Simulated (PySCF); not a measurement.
**AtS⁺ at PBE0**

Level: PBE0. At def2-SVP with ECP60, S def2-SVP; scalar-relativistic core potentials (PySCF 2.14).

| Property | Result |
| --- | --- |
| state | ³Σ⁻ (triplet), unpaired electrons π ↑↑ |
| bond length | 2.345 Å |
| harmonic wavenumber | 427 cm⁻¹ |
| force constant | 2.98 mdyn/Å |
| rotational constant Be | 0.1105 cm⁻¹ |
| anharmonicity ωexe | 1.31 cm⁻¹ |
| vibration–rotation constant αe | 0.000424 cm⁻¹ |
| bond order (Mayer) | 1.93 |
| dipole moment (positive dipole points towards S; it is taken about the centre of mass and depends on that origin) | 1.27 D |

Spin–orbit coupling is left out, which matters for elements this heavy, above all for dissociation energies. The state is the lowest determinant that a PBE0 search found; another state may lie lower at other levels.
